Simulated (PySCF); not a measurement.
Isomers of C8H11NO, one GFN2-xTB conformer each. Single-point energies are computed at PBE0/pcSseg-1 (PySCF, gas phase, no added dispersion term), electronic only.

Task: Rank them by PBE0/pcSseg-1 energy, lowest first (kcal/mol).
A. `[CH3:1][O:2][c:3]1[cH:4][cH:5][cH:6][c:7]([CH2:8][NH2:9])[cH:10]1` with C1–O2–C3–C4 2°, C6–C7–C8–N9 89°, C7–C8–N9–H 59° and -58° (3-methoxybenzylamine)
B. `[CH3:1][C:2](=[O:3])[NH:4][C@:5]12[CH2:6][C@@H:7]3[C@H:8]([CH2:9]1)[C@H:10]23` with C1–C2–N4–C5 180°, C2–N4–C5–C6 -174°
C. `[CH3:1][C:2](=[O:3])[NH:4][C:5]1=[CH:6][CH2:7][CH:8]=[CH:9][CH2:10]1` with C1–C2–N4–C5 180°, C2–N4–C5–C6 180°
D. `[cH:1]1[cH:2][o:3][c:4]([N:5]2[CH2:6][CH2:7][CH2:8][CH2:9]2)[cH:10]1` with O3–C4–N5–C6 13°, C4–N5–C6–C7 170°, N5–C6–C7–C8 -36°, C6–C7–C8–C9 38°, C7–C8–C9–N5 -26°
E. `[CH3:1][C:2]1=[CH:3][CH2:4][CH:5]=[C:6]([C:7]([NH2:8])=[O:9])[CH2:10]1` with C5–C6–C7–N8 176°, C6–C7–N8–H -5° and -178°
F. `[NH2:1][C:2](=[O:3])[C:4]#[C:5][CH:6]1[CH2:7][CH2:8][CH2:9][CH2:10]1` with H–N1–C2–O3 0° and 179°, C5–C6–C7–C8 -157°, C6–C7–C8–C9 43°, C7–C8–C9–C10 -35°, C8–C9–C10–C6 14°
G. `[CH:1]#[C:2]/[C:3]([CH3:4])=[CH:5]/[C:6](=[O:7])[N:8]([CH3:9])[CH3:10]` with C3–C5–C6–O7 38°, C5–C6–N8–C9 7°

Result: E (0.0), C (5.9), A (11.7), D (18.2), F (27.9), B (41.9), G (52.4).

As drawn, the lowest has an N–H bond, which the highest lacks; the highest has a C≡C bond, which the lowest lacks. GFN2-xTB itself gives, in the same order: 19.8, 16.1, 20.5, 0.0, 33.5, 35.4, 54.2. GFN2-xTB puts c1coc(N2CCCC2)c1 lowest instead; measured from each level's own lowest isomer, the values differ by up to 19.8 kcal/mol (CC1=CCC=C(C(N)=O)C1: 19.8 against 0.0).

Task: Which frontier levels, dipoles and rotational constants go with these structures?

Result: 
```csv
SMILES,"HOMO (eV, PBE0/pcSseg-1)",LUMO (eV),dipole (D),"A, B, C (MHz)"
CC1=CCC=C(C(N)=O)C1,-6.87,-0.64,3.85,"2435, 921.5, 678.3"
CC(=O)NC1=CCC=CC1,-6.18,0.04,3.29,"3431, 771.8, 637.4"
COc1cccc(CN)c1,-6.45,-0.22,2.64,"2751, 805.3, 658.9"
c1coc(N2CCCC2)c1,-5.05,0.99,2.06,"3887, 865.7, 733.3"
NC(=O)C#CC1CCCC1,-7.37,-0.49,4.46,"3777, 531.0, 486.6"
CC(=O)N[C@]12C[C@@H]3[C@H](C1)[C@@H]32,-6.98,0.74,3.45,"3309, 942.3, 845.6"
C#C/C(C)=C/C(=O)N(C)C,-6.94,-1.40,3.47,"2714, 725.0, 605.1"
```

Time and hardware: 7 timed runs behind this (PBE0/pcSseg-1 NMR shielding; inputs of 21 atoms) needed 40 to 70 s of wall time each (median 47 s), on one thread of Arm Neoverse V1 (where recorded). Some hosts were shared with other jobs, which can slow a run.
